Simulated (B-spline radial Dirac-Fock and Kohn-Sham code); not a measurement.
# Form factor and incoherent scattering function of Mo¹²⁺

System: molybdenum as Mo¹²⁺ in the configuration 1s2 2s2 2p6 3s2 3p6 3d10 4s2.

Calculated with a radial atomic solver, using Dirac-Fock orbitals of the configuration average with a finite nucleus. f₀ is the Fourier transform of the spherical electron density, S the Waller-Hartree incoherent function, and s = sin θ/λ.

| s (Å⁻¹) | f₀ | S |
| --- | --- | --- |
| 0 | 30.000 | 0.000 |
| 0.07 | 29.785 | 0.265 |
| 0.08 | 29.720 | 0.344 |
| 0.09 | 29.647 | 0.432 |
| 0.11 | 29.476 | 0.634 |
| 0.13 | 29.274 | 0.867 |
| 0.16 | 28.915 | 1.264 |
| 0.18 | 28.642 | 1.556 |
| 0.22 | 28.022 | 2.181 |
| 0.26 | 27.318 | 2.838 |
| 0.3 | 26.547 | 3.503 |
| 0.36 | 25.298 | 4.488 |
| 0.43 | 23.764 | 5.602 |
| 0.5 | 22.207 | 6.690 |
| 0.6 | 20.029 | 8.231 |
| 0.7 | 17.974 | 9.749 |
| 0.83 | 15.539 | 11.619 |
| 0.98 | 13.102 | 13.556 |
| 1.16 | 10.730 | 15.574 |
| 1.38 | 8.620 | 17.667 |
| 1.63 | 7.084 | 19.614 |
| 1.92 | 6.034 | 21.381 |
| 2.27 | 5.244 | 22.996 |

f₀ starts at the number of electrons, 30, and has fallen to half at s ≈ 0.86 Å⁻¹. The sum of ⟨r²⟩ over the electrons is 5.998 bohr².
